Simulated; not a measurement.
Reactions of CH$_{7}$AlSn, SMILES `[CH3][AlH][SnH3]`.

Program: an electronic-structure code. Geometries: PBE0-D4/def2-TZVP. ΔE: electronic, gas phase. CCSD(T)/CBS is the MP2 limit (def2-TZVPP, def2-QZVPP) plus CCSD(T) − MP2 in def2-TZVPP, frozen cores. This one scheme is used for every species, atoms too. Double bonds are as drawn, so ΔE can hold a change between cis and trans. No spin–orbit coupling; open shells (•) take unrestricted orbitals. Spin–orbit coupling would lower the free atoms: a little for Al, C; strongly for Sn. def2 core potentials past Kr. Bonds to Sn are less sure, by a few kJ/mol each and by 10 to 20 or more in all where they break to atoms, as the def2 sets lack core-valence functions. Each species was taken in one conformer, which may not be the lowest. Close contacts that the SMILES don't draw, and that count in the energies: S···Al 2.56 Å in `[CH3][AlH][O]CS`.

```
                                                                              reaction  MP2/CBS(def2) (eV)  CCSD(T)/CBS(def2) (eV)
                `[CH3][AlH][SnH3]` + `OC(F)(F)F` → `FC(F)(F)[O][SnH3]` + `[CH3][AlH2]`                0.05                    0.06
    `[CH3][AlH][SnH3]` + `[CH3][AlH][SiH3]` → `[CH3][AlH][SiH2][SnH3]` + `[CH3][AlH2]`                0.06                    0.08
                          `[CH3][AlH][SnH3]` + `FBF` → `F[B](F)[SnH3]` + `[CH3][AlH2]`                0.70                    0.67
                             `[CH3][AlH][SnH3]` + `OCS` → `[CH3][AlH][O]CS` + `[SnH4]`               -1.26                   -1.23
         `[CH3][AlH][SnH3]` + `O[SiH2][SiH3]` → `[CH3][AlH][O][SiH2][SiH3]` + `[SnH4]`               -1.27                   -1.26
                   `[CH3][AlH][SnH3]` + `O[SiH2]O` → `[CH3][AlH][O][SiH2]O` + `[SnH4]`               -1.23                   -1.22
                          `[CH3][AlH][SnH3]` + `N=CS` → `N=C[S][SnH3]` + `[CH3][AlH2]`               -0.15                   -0.10
                              `[CH3][AlH][SnH3]` + `BS` → `[CH3][AlH][BH]S` + `[SnH4]`                0.82                    0.75
`[CH3][AlH][SnH3]` + `C/C=[CH]/[AlH2]` → `[AlH2]/[CH]=[CH]/[SnH3]` + `[CH3][AlH][CH3]`                0.38                    0.41
                                            `[CH3][AlH][SnH3]` → Al• + C• + 7 H• + Sn•               29.10                   29.55
```

Largest T1 diagnostic: 0.018, for Al•.

Wall-clock times of runs on species here (4 to 14 atoms): PBE0-D4/def2-TZVPP single point (22 runs), 0.55 to 7.5 s each; MP2/def2-QZVPP single point (17 runs), 4.9 to 45 s each; PBE0-D4/def2-TZVP relaxation (22 runs), 2.6 s to 3.6 min each; PBE0-D4/def2-TZVP vibrational analysis (17 runs), 8 s to 3.3 min each. They ran on 2 to 4 threads of various AMD EPYC, Arm Neoverse and Intel Xeon processors (where recorded). Some hosts were shared, and the program was a development build.
